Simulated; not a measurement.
Final energies of GaF3 in kcal/mol relative to the state "singlet", each level at its own relaxed geometry (unnamed code in def2-TZVP; open shells unrestricted; singlets unrestricted at PBE, unrestricted at r2SCAN, unrestricted at B3LYP (VWN5), unrestricted at PBE0). Multiplicity 5 is not shown (unconverged, doubtful, dissociated or too high). These are local relaxations, not a global search.

The multiplicity alone is fixed; the levels may sit in different spatial states of the open shells.

The structure taken as zero, at PBE0/def2-TZVP:

```xyz
4

Ga     0.0000     0.0000     0.0000
F     -1.4759    -0.8907     0.0351
F      0.0288     1.5956    -0.6529
F      1.4471    -0.7048     0.6179
```
Charge 0, spin multiplicity 1.

| state | ends at PBE0 as | PBE | r2SCAN | B3LYP (VWN5) | PBE0 |
|---|---|---|---|---|---|
| triplet | bonds of the start, pyramidal, angles summing to 281° (Cs) | 97.1 | 99.6 | 102.9 | 105.3 |
| singlet | bonds of the start, trigonal planar (D3h) | 0.0 | 0.0 | 0.0 | 0.0 |
